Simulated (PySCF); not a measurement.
The aim was a calculation of C2H6ClGe, doublet, geometry from GFN2-xTB with SCAN/6-31G run with PySCF.

Here is a job for PySCF.
```python
from pyscf import gto, scf, dft

mol = gto.Mole()
mol.atom = '''
C 
Ge 1 2.055210
C  2 2.055210 1 106.182636
Cl 2 2.167857 3 101.869442 1 -106.275321
H  1 1.084708 2 110.893494 3 -171.269574
H  1 1.084385 5 109.503504 2 121.936485
H  1 1.086107 6 109.873739 5 -120.229996
H  3 1.086144 2 106.778991 1 49.946073
H  3 1.084693 8 109.463818 2 -119.998914
H  3 1.084367 9 109.505087 8 120.480212
'''
mol.basis = '6-31g'
mol.spin = 1
mol.verbose = 4
mol.build()

mf = dft.UKS(mol)
mf.xc = 'sacn'
mf.kernel()
```

The log (banner, timings and long lists left out):

```
[INPUT]  6 H     -0.376035069021   0.938001498245   0.393245018255 AA   -0.710603293681   1.772565936114   0.743125384352 Bohr   0.0
[INPUT]  7 H     -0.313928870992  -0.820455582344   0.638693758234 AA   -0.593239588770  -1.550436348001   1.206956280531 Bohr   0.0
[INPUT]  8 H      2.072712081936  -0.795981561022   2.461406405630 AA    3.916858169937  -1.504187150536   4.651383987891 Bohr   0.0
[INPUT]  9 H      3.691532348415  -0.192089710684   2.066263257866 AA    6.975985118478  -0.362996944540   3.904671658618 Bohr   0.0
[INPUT] 10 H      2.390374805843   0.951546168357   2.436323234588 AA    4.517153718103   1.798161653073   4.603983664286 Bohr   0.0

nuclear repulsion = 349.731872933767
number of shells = 40
number of NR pGTOs = 204
number of NR cGTOs = 70
basis = 6-31g
ecp = {}

******** <class 'pyscf.dft.uks.UKS'> ********
method = UKS
initial guess = minao
damping factor = 0
level_shift factor = 0
DIIS = <class 'pyscf.scf.diis.CDIIS'>
diis_start_cycle = 1
diis_space = 8
diis_damp = 0
SCF conv_tol = 1e-09
SCF conv_tol_grad = None
SCF max_cycles = 50
direct_scf = True
direct_scf_tol = 1e-13
number electrons alpha = 34  beta = 33
XC library pyscf.dft.libxc version 7.1.2
    S. Lehtola, C. Steigemann, M. J. T. Oliveira, and M. A. L. Marques,  SoftwareX 7, 1–5 (2018)
XC functionals = sacn
Traceback (most recent call last):
  File "input.py", line 23, in <module>
  File "<string>", line 2, in kernel
  File "site-packages/pyscf/scf/hf.py", line 2089, in scf
  File "site-packages/pyscf/dft/uks.py", line 184, in dump_flags
  File "site-packages/pyscf/dft/rks.py", line 367, in dump_flags
  File "site-packages/pyscf/dft/libxc.py", line 301, in xc_reference
  File "site-packages/pyscf/dft/libxc.py", line 1435, in _get_xc
  File "site-packages/pyscf/dft/libxc.py", line 1426, in _get_system_xc
  File "site-packages/pyscf/dft/libxc.py", line 1279, in __init__
  File "site-packages/pyscf/dft/libxc.py", line 686, in parse_xc
  File "site-packages/pyscf/dft/libxc.py", line 637, in parse_token
KeyError: "LibXCFunctional: name 'SACN' not found."
```

**Question.** What went wrong, and how is it mended?

**Answer.** The functional is misspelt as sacn. The program stops before any SCF cycle: `KeyError: "LibXCFunctional: name 'SACN' not found."`. Mend: type scan.
```diff
 mf = dft.UKS(mol)
-mf.xc = 'sacn'
+mf.xc = 'scan'
 mf.kernel()
```
The mended run converges to -2616.79476 Eh.
